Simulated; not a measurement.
Results of a calculation; reference values are marked as such.
Task: All-electron atom: the rutherfordium ion Rf3+ in [Rn] 5f14 6d1 (not the ground configuration). Code: a radial shooting solver on a logarithmic mesh with Libxc functionals. Model: Dirac Kohn-Sham, PBE, spin-unpolarised, spherical densities, point nucleus; open shells fill j = l - 1/2 first. Some entries of the table are withheld. Estimate them.

orbital  occ.  eigenvalue (eV)  <1/r> (bohr^-1)
1s1/2       2        -157811.4            158.3
2s1/2       2        -30980.06            41.24
2p1/2       2        -29956.57            40.98
2p3/2       4        -22746.03            26.31
3s1/2       2        -8131.298              (1)
3p1/2       2        -7672.545              (2)
3p3/2       4        -5958.193              (3)
3d3/2       4        -5281.286            10.51
3d5/2       6        -4963.919            9.847
4s1/2       2        -2234.368            6.267
4p1/2       2        -2021.789            6.135
4p3/2       4        -1548.252            4.802
4d3/2       4        -1226.730              (4)
4d5/2       6        -1145.085              (5)
4f5/2       6        -721.5385            4.168
4f7/2       8        -698.3417            4.079
5s1/2       2              (6)            2.859
5p1/2       2        -459.5818              (7)
5p3/2       4        -332.7446              (8)
5d3/2       4              (9)            2.006
5d5/2       6             (10)            1.908
6s1/2       2        -103.1920            1.197
6p1/2       2         -75.5355            1.072
6p3/2       4         -54.7355           0.8532
5f5/2       6         -44.8722            1.430
5f7/2       8         -41.8786            1.387
6d3/2       1         -26.2026           0.5996
6d5/2       0         -24.7817           0.5665

Result: 
(1) 3s1/2 <1/r> (bohr^-1): 14.67
(2) 3p1/2 <1/r> (bohr^-1): 14.52
(3) 3p3/2 <1/r> (bohr^-1): 10.61
(4) 4d3/2 <1/r> (bohr^-1): 4.632
(5) 4d5/2 <1/r> (bohr^-1): 4.396
(6) 5s1/2 eigenvalue (eV): -548.8812
(7) 5p1/2 <1/r> (bohr^-1): 2.738
(8) 5p3/2 <1/r> (bohr^-1): 2.222
(9) 5d3/2 eigenvalue (eV): -205.6040
(10) 5d5/2 eigenvalue (eV): -187.1485

The calculation behind this took 0.22 s of wall time on one thread (processor not recorded).
